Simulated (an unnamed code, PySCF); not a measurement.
CH6F3GeNSi (SMILES C[N]([GeH3])[Si](F)(F)F), singlet, at a GFN2-xTB geometry. Base run: CASSCF(4,3)/STO-3G (PySCF).

The PySCF input:
```python
from pyscf import gto, scf, mcscf
import numpy

mol = gto.Mole()
mol.atom = '''
    Si    1.08516471   -0.62490951   -0.37896858
    F     1.51820010   -0.25017501   -1.86011201
    F     1.54292841   -2.13041649   -0.20162919
    F     2.00169455    0.27940338    0.54032573
    N    -0.53967031   -0.41206700    0.04201982
    C    -1.55215053   -1.35630061   -0.42441279
    Ge   -1.18986940    1.21015567    0.64092668
    H    -1.14020728   -2.36259523   -0.46937290
    H    -1.92498289   -1.08578931   -1.41638187
    H    -2.39304408   -1.34887584    0.27232972
    H    -2.25949785    0.84247758    1.62565247
    H    -1.81237785    1.94365152   -0.51424997
    H    -0.06118716    1.96784906    1.24300574
'''
mol.basis = 'sto-3g'
mol.verbose = 4
mol.build()

mf = scf.RHF(mol)
mf.kernel()
mc = mcscf.CASSCF(mf, 3, 4)
mc.fix_spin_(ss=0.0)
mc.kernel()
occ = numpy.linalg.eigvalsh(mc.fcisolver.make_rdm1(mc.ci, mc.ncas, mc.nelecas))[::-1]
ss = mc.fcisolver.spin_square(mc.ci, mc.ncas, mc.nelecas)[0]
print('natural occupations', occ.round(4), ' <S^2>', round(ss, 4))
```

Programs used: unnamed code, PySCF; a row that names a program was run with it.

The base run was repeated with changes; each row names its change, and settings that it needs were set with it.

| change | ΔE vs base (mEh) | natural occupations | <S^2> of the state | outcome |
|---|---|---|---|---|
| base | 0.000 | 2.00 1.98 0.02 | 0.00 | converged |
| code = unnamed; correction = SC-NEVPT2, all electrons | -203.9 | - | - | converged |
| start = MP2 natural orbitals | ? | ? | 0.00 | converged |
| conv_tol = 1e-5 | 0.012 | 2.00 1.98 0.02 | 0.00 | converged |
| solver = newton | -0.038 | 2.00 1.98 0.02 | 0.00 | converged |
| active space = 8 electrons, 6 orbitals | ? | ? | 0.00 | converged |
| active space = 2 electrons, 3 orbitals | - | - | - | not converged |
| state_average = 2 states | ? | - | - | converged |
| active space = 2 electrons, 4 orbitals | -0.351 | 1.98 0.02 0.00 0.00 | 0.00 | converged |
| orbitals = fixed (CASCI); correction = SC-NEVPT2 | -202.9 | 2.00 2.00 0.00 | 0.00 | converged |
| fix_spin_ = off | 0.000 | 2.00 1.98 0.02 | 0.00 | converged |

Problem. Complete the blanks.

Solution. 
- start = MP2 natural orbitals, ΔE vs base (mEh): 1.049
- start = MP2 natural orbitals, natural occupations: 2.00 1.99 0.01
- active space = 8 electrons, 6 orbitals, ΔE vs base (mEh): -18.281
- active space = 8 electrons, 6 orbitals, natural occupations: 2.00 2.00 1.98 1.98 0.02 0.02
- state_average = 2 states, ΔE vs base (mEh): 7.123

Active orbitals are taken around the Fermi level unless the row says otherwise; CASSCF can end in different local minima, and two programs can end on different orbitals. State-averaged rows give the lowest state.
